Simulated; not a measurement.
Species: C8H4F4, SMILES `FC1(F)C=CC2=C1C=CC2(F)F` with one electron removed (charge 1, multiplicity 2).

Problem. Give a relaxed geometry from PBE-D3(BJ)/def2-SVP.

Solution. the end point of this relaxation (outside a Z-matrix the atoms follow the SMILES, hydrogens last).
Bonded distances (Å): F1–C2 1.350, C2–F3 1.350, C2–C4 1.539, C2–C7 1.530, C4–C5 1.386, C4–H13 1.101, C5–C6 1.432, C5–H14 1.099, C6–C7 1.398, C6–C10 1.530, C7–C8 1.432, C8–C9 1.386, C8–H15 1.099, C9–C10 1.539, C9–H16 1.101, C10–F11 1.350, C10–F12 1.350. Bond angles (°): F1–C2–F3 109.7, F1–C2–C4 111.1, F1–C2–C7 111.6, F3–C2–C4 111.1, F3–C2–C7 111.6, C4–C2–C7 101.5, C2–C4–C5 110.7, C2–C4–H13 121.9, C5–C4–H13 127.3, C4–C5–C6 107.9, C4–C5–H14 126.2, C6–C5–H14 125.9, C5–C6–C7 111.8, C5–C6–C10 140.1, C7–C6–C10 108.1, C2–C7–C6 108.1, C2–C7–C8 140.1, C6–C7–C8 111.8, C7–C8–C9 107.9, C7–C8–H15 125.9, C9–C8–H15 126.2, C8–C9–C10 110.7, C8–C9–H16 127.3, C10–C9–H16 121.9, C6–C10–C9 101.5, C6–C10–F11 111.6, C6–C10–F12 111.6, C9–C10–F11 111.1, C9–C10–F12 111.1, F11–C10–F12 109.7.
